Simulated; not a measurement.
`BCN(B)C` + `O[SiH2]S[SiH3]` → `BO[SiH2]S[SiH3]` + `BN(C)C`  (ligand exchange at a B–C bond)

Isolated molecules relaxed with PBE0-D4/def2-TZVP; ΔE leaves out vibrations. CBS: MP2 limit from def2 TZ/QZ plus the TZ coupled-cluster correction, frozen cores. Functionals use def2-TZVPP. One conformer a species, not always the lowest.

Is it downhill or uphill in electronic energy at CCSD(T)/CBS, and by how much? (Estimate.)

The program gave: Downhill: ΔE = -140.8 kJ/mol.

What do these levels give: r2SCAN-D4, PBE0-D4, B2PLYP, r2SCAN, MP2/def2-TZVPP, SCS-MP2/def2-QZVPP? (Estimate.)

The calculation gave: r2SCAN-D4 -139.4, PBE0-D4 -136.6, B2PLYP -144.7, r2SCAN -139.2, MP2/def2-TZVPP -142.6, SCS-MP2/def2-QZVPP -144.3 kJ/mol.

Largest T1 diagnostic among the species: 0.013.

In def2-TZVPP, CCSD(T) changes the Hartree–Fock value by +8.6 kJ/mol (the triples alone add +0.2 kJ/mol) and MP2 changes it by +8.4 kJ/mol.

Wall time of a run on species here: PBE0-D4/def2-TZVP vibrational analysis, 5 min. It ran on 2 threads (processor not recorded). Development build of the program.
